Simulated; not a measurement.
The numbers below are computed, except where a source is named.
All-electron atom: neutral rutherfordium in [Rn] 5f14 6d2 7s2. Code: a radial shooting solver on a logarithmic mesh with Libxc functionals. Model: scalar-relativistic Kohn-Sham, LDA (Slater exchange, VWN5 correlation), spin-polarised, spherical densities, point nucleus; open shells are filled with parallel spins first (spin-orbit coupling, left out, can overturn this in heavy ions); hard spherical wall at 2.5 bohr.

Radial electron density D(r) = 4 pi r^2 rho(r):

| r (bohr) | D(r) (e/bohr) | spin D(r) |
|---|---|---|
| 0.0009532 | 42.33 | -0.0000673 |
| 0.001092 | 49.02 | -0.0000773 |
| 0.001251 | 56.51 | -0.0000883 |
| 0.001433 | 64.83 | -0.000100 |
| 0.001642 | 73.94 | -0.000113 |
| 0.001881 | 83.78 | -0.000126 |
| 0.002156 | 94.21 | -0.000140 |
| 0.00247 | 105.0 | -0.000154 |
| 0.002829 | 116.0 | -0.000167 |
| 0.003242 | 126.6 | -0.000179 |
| 0.003714 | 136.5 | -0.000191 |
| 0.004221 | 144.7 | -0.000201 |
| 0.004836 | 151.5 | -0.000211 |
| 0.00554 | 156.1 | -0.000222 |
| 0.006347 | 157.9 | -0.000234 |
| 0.007272 | 156.7 | -0.000250 |
| 0.008332 | 153.0 | -0.000271 |
| 0.009545 | 147.4 | -0.000291 |
| 0.01094 | 141.2 | -0.000297 |
| 0.01253 | 136.4 | -0.000252 |
| 0.01435 | 134.9 | -0.0000757 |
| 0.01645 | 138.7 | 0.000382 |
| 0.01884 | 148.6 | 0.00138 |
| 0.02159 | 164.1 | 0.00336 |
| 0.02473 | 182.7 | 0.00694 |
| 0.02833 | 199.9 | 0.0130 |
| 0.03246 | 210.9 | 0.0225 |
| 0.03719 | 211.6 | 0.0364 |
| 0.04261 | 201.9 | 0.0550 |
| 0.04882 | 186.1 | 0.0772 |
| 0.05593 | 172.2 | 0.0998 |
| 0.06407 | 168.6 | 0.117 |
| 0.07341 | 178.3 | 0.121 |
| 0.0841 | 195.9 | 0.104 |
| 0.09636 | 208.5 | 0.0662 |
| 0.1104 | 204.6 | 0.0187 |
| 0.1265 | 182.6 | -0.0148 |
| 0.1449 | 154.7 | -0.00693 |
| 0.166 | 138.4 | 0.0533 |
| 0.1902 | 141.6 | 0.142 |
| 0.2179 | 154.5 | 0.201 |
| 0.2496 | 157.9 | 0.180 |
| 0.286 | 140.0 | 0.0857 |
| 0.3251 | 109.5 | 0.00520 |
| 0.3724 | 78.82 | 0.0312 |
| 0.4267 | 62.39 | 0.200 |
| 0.4888 | 59.19 | 0.403 |
| 0.5601 | 59.52 | 0.462 |
| 0.6417 | 55.87 | 0.298 |
| 0.7351 | 47.75 | 0.0314 |
| 0.8422 | 38.43 | -0.0789 |
| 0.9649 | 30.35 | 0.172 |
| 1.105 | 23.96 | 0.784 |
| 1.267 | 19.00 | 1.54 |
| 1.451 | 15.21 | 2.11 |
| 1.662 | 11.92 | 2.16 |
| 1.905 | 7.855 | 1.55 |
| 2.182 | 2.810 | 0.554 |

D(r) has 5 maxima, at r = 0.00645, 0.0352, 0.100, 0.240, 0.542 bohr, and minima at 0.0140, 0.0621, 0.173, 0.485 bohr, inside which lie 1.80, 10.63, 30.21, 63.75 electrons.

Cost: the run behind this took 0.41 s of wall time on one thread (processor not recorded).
